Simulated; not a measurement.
Ti IV, configuration [Ar] 3d1.

All-electron calculation, scalar-relativistic Kohn-Sham, PBE, spin-polarised, spherical densities, finite nucleus; open shells are filled with parallel spins first; Fermi nuclear charge, rms radius 3.5921 fm. Program: a radial shooting solver on a logarithmic mesh with Libxc functionals.

Energy parts (eV):
part                      energy
total                 -23179.021
kinetic                23376.095
electron-nucleus      -54479.858
Hartree                 9043.101
exchange-correlation   -1118.358

Orbitals (lengths in bohr, moments of r in powers of bohr; <r^-3> diverges for s and p1/2):
[
 {"orbital": "1s up", "occ.": "1", "eigenvalue (eV)": "-4902.332", "<r^-3>": "-"},
 {"orbital": "1s down", "occ.": "1", "eigenvalue (eV)": "-4902.340", "<r^-3>": "-"},
 {"orbital": "2s up", "occ.": "1", "eigenvalue (eV)": "-571.0679", "<r^-3>": "-"},
 {"orbital": "2s down", "occ.": "1", "eigenvalue (eV)": "-570.7045", "<r^-3>": "-"},
 {"orbital": "2p up", "occ.": "3", "eigenvalue (eV)": "-478.3105", "<r^-3>": "264.4"},
 {"orbital": "2p down", "occ.": "3", "eigenvalue (eV)": "-478.0299", "<r^-3>": "264.7"},
 {"orbital": "3s up", "occ.": "1", "eigenvalue (eV)": "-95.5617", "<r^-3>": "-"},
 {"orbital": "3s down", "occ.": "1", "eigenvalue (eV)": "-94.4345", "<r^-3>": "-"},
 {"orbital": "3p up", "occ.": "3", "eigenvalue (eV)": "-71.4333", "<r^-3>": "31.90"},
 {"orbital": "3p down", "occ.": "3", "eigenvalue (eV)": "-70.3218", "<r^-3>": "31.82"},
 {"orbital": "3d up", "occ.": "1", "eigenvalue (eV)": "-35.1774", "<r^-3>": "2.594"},
 {"orbital": "3d down", "occ.": "0", "eigenvalue (eV)": "-34.1144", "<r^-3>": "2.579"},
 {"orbital": "4s up", "occ.": "0", "eigenvalue (eV)": "-26.7273", "<r^-3>": "-"},
 {"orbital": "4s down", "occ.": "0", "eigenvalue (eV)": "-25.9505", "<r^-3>": "-"},
 {"orbital": "4p up", "occ.": "0", "eigenvalue (eV)": "-21.1685", "<r^-3>": "4.782"}
]

The highest occupied level is 3d up at -35.177 eV. Summed over all electrons, <r^2> = 12.95 bohr^2, which gives a Langevin (diamagnetic) susceptibility term of -10.3 x 10^-6 cm^3/mol. The electron density at the nucleus is 8541 e/bohr^3 (large components only). For comparison, the ionisation energy in NIST's Atomic Spectra Database is 43.267 eV (measured). In exact Kohn-Sham theory the highest level is minus the ionisation energy, but local and semilocal functionals leave it too shallow, through self-interaction and a potential that decays too fast; potentials with the right tail come closer. Spin moment in Bohr magnetons: 1. The density falls to 0.001 e/bohr^3 at r = 2.78 bohr. The spin density at the nucleus is -0.2682 e/bohr^3 (1s 0.0003, 2s -0.3461, 3s 0.0776).

Time and hardware: the calculation behind this took 0.19 s (wall time) on one thread (processor not recorded).
